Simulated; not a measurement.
Consider the substitution at a C–Al bond: `C#[C][AlH2]` + `[OH][SbH2]` → `C#C[O][SbH2]` + `[AlH3]`.

Calculated with an electronic-structure code (gas phase, PBE0-D4/def2-TZVP geometries, no zero-point term in ΔE). CBS: MP2 limit from def2 TZ/QZ plus the TZ coupled-cluster correction, frozen cores. This one scheme is used for every species. DFT in def2-TZVPP. HSE06 is defined as in plane-wave codes. def2 core potentials past Kr. For Sb outer-core shells are correlated without core-valence functions, which leaves a few kJ/mol of doubt a bond.

`C#[C][AlH2]`:

Cartesian coordinates in Å:
```
C -1.771 -0.139 0.463
C -0.603 -0.047 0.158
Al 1.235 0.097 -0.323
H -2.800 -0.221 0.732
H 1.706 -0.486 -1.714
H 2.233 0.796 0.683
```

`[OH][SbH2]`:

```xyz
5

O    -0.715    0.749    0.623
Sb    0.283   -0.805   -0.073
H    -1.252    0.478    1.371
H    -0.080   -0.466   -1.713
H     1.765    0.044   -0.208
```

`C#C[O][SbH2]`:

Cartesian coordinates in Å:
```
C 0.812 1.260 -1.090
C 0.883 0.256 -0.431
O 0.978 -0.816 0.267
Sb -0.649 -1.530 1.224
H 0.771 2.144 -1.676
H -1.113 0.004 1.830
H -1.683 -1.318 -0.125
```

`[AlH3]`:

```xyz
4

Al    0.000    0.000    0.000
H     1.390    0.282    0.710
H    -0.239    0.478   -1.493
H    -1.151   -0.759    0.783
```

```tsv
level	ΔE (kcal/mol)
BLYP-D4	28.7
revPBE	29.8
HSE06	29.7
RPA@PBE/def2-TZVPP	32.9
```

Task: What does CCSD(T)/CBS give? (An estimate is asked.)

Result: The calculation gave: +34.7 kcal/mol. The listed levels differ from it by -6.0, -4.9, -5.0, -1.8 kcal/mol.

Task: What do rigid-rotor, harmonic-oscillator terms from PBE0-D4/def2-TZVP frequencies (298.15 K, 1 bar) make of the CCSD(T)/CBS value? (An estimate is asked.)

Result: Computed: ΔZPE = -2.4 kcal/mol, ΔH = +32.4 kcal/mol, ΔS = -20 J/(mol·K), ΔG = +33.8 kcal/mol.

Largest T1 diagnostic among the species: 0.015.

Leaving LDA and LC-ωPBE aside and taking each functional with its dispersion term where it has one, the values, not all of them listed here, spread over 4.3 kcal/mol, from revPBE-D4 to B2PLYP. LDA lies −3.7 kcal/mol from PBE without D4. From PBE to PBE0 (25 % exact exchange), in def2-TZVPP and without D4, ΔE moves by +0.9 kcal/mol.

CCSD(T)/CBS has its own doubt, a few kJ/mol and more with outer-core shells, so smaller differences from it don't rank the levels.

Wall times of runs on species here (4 to 7 atoms): revPBE-D4/def2-TZVPP single point (4 runs), 0.35 to 1.7 s each; BLYP-D4/def2-TZVPP single point (4 runs), 0.35 to 1.6 s each; PBE-D4/def2-TZVPP single point (4 runs), 0.4 to 2 s each; LC-wPBE/def2-TZVPP single point (2 runs), 1.2 to 1.8 s each; CCSD(T)/def2-TZVPP single point (4 runs), 0.85 to 63 s each; PBE0-D4/def2-TZVP vibrational analysis (4 runs), 6 to 75 s each. They ran on 2 threads of AMD EPYC 9B14 or Arm Neoverse V1 (where recorded). Some hosts were shared, so the times are rough. The program was a development build.
